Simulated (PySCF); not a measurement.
These are PBE-D3(BJ)/def2-TZVP // B3LYP-D3(BJ)/def2-TZVP run with PySCF values and carry that method's errors. Gas-phase values, no solvent. Excitations are Tamm–Dancoff values on a coarser integration grid. The basis has no diffuse functions, so Rydberg states are missing or too high.

Reference species (SMILES): `C#CC(C)C` (neutral, multiplicity 1).

```json
{
 "S1 excitation (TDA)": "6.53 eV",
 "T1 excitation (TDA)": "5.48 eV",
 "S1 oscillator strength": "0.009"
}
```

Changed species: `C1(C=C1)(C)C`.

Problem. Predict the effect on the S1 excitation (TDA), T1 excitation (TDA) and S1 oscillator strength.

Solution. the S1 excitation (TDA) falls by 0.90 eV, to 5.63 eV; the T1 excitation (TDA) decreases by 1.27 eV, to 4.21 eV; the S1 oscillator strength hardly moves.
